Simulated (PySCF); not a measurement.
# Ionisation energy of Rf⁸⁴⁺ by level of theory

Rf⁸⁴⁺ [Ar] 3d2 [3d3/2^2, M_J = 2] → Rf⁸⁵⁺ [Ar] 3d1 [3d3/2^1, M_J = 3/2], as a difference of total energies. All numbers are calculated (PySCF 2.14, the two-component X2C-1e Hamiltonian, in an even-tempered Gaussian basis (14 s from 36 bohr⁻², ratio 2.8; 13 p from 47 bohr⁻², ratio 2.8; 8 d from 47 bohr⁻², ratio 2.8; 3 f from 150 bohr⁻², ratio 3)). Correlated levels: [Ne] frozen; the 68 highest virtual spinors dropped. "Screened" scales the spin-orbit matrix elements by Boettger's factors to mimic the two-electron term; Breit and QED terms are absent.

| method | ionisation energy (eV) |
| --- | --- |
| GHF (spin-free) | 11991.3 |
| GMP2 (spin-free) | 11990.9 |
| GHF (screened spin-orbit) | 12205.0 |
| GMP2 (screened spin-orbit) | 12204.9 |

Breit and QED terms and the two-electron picture change are absent.

The spin-free rows relax to the high-spin LS determinant and lack the spin-orbit shift.

The labels give the starting determinants; with spin-orbit coupling the two ends relaxed to ⟨J²⟩ = 6.00, ⟨L²⟩ = 10.21, ⟨S²⟩ = 1.75 and ⟨J²⟩ = 3.75, ⟨L²⟩ = 6.30, ⟨S²⟩ = 1.05.

For comparison: 12200 ± 200 eV (theoretical estimate listed by NIST; NIST Atomic Spectra Database, ionization energies).
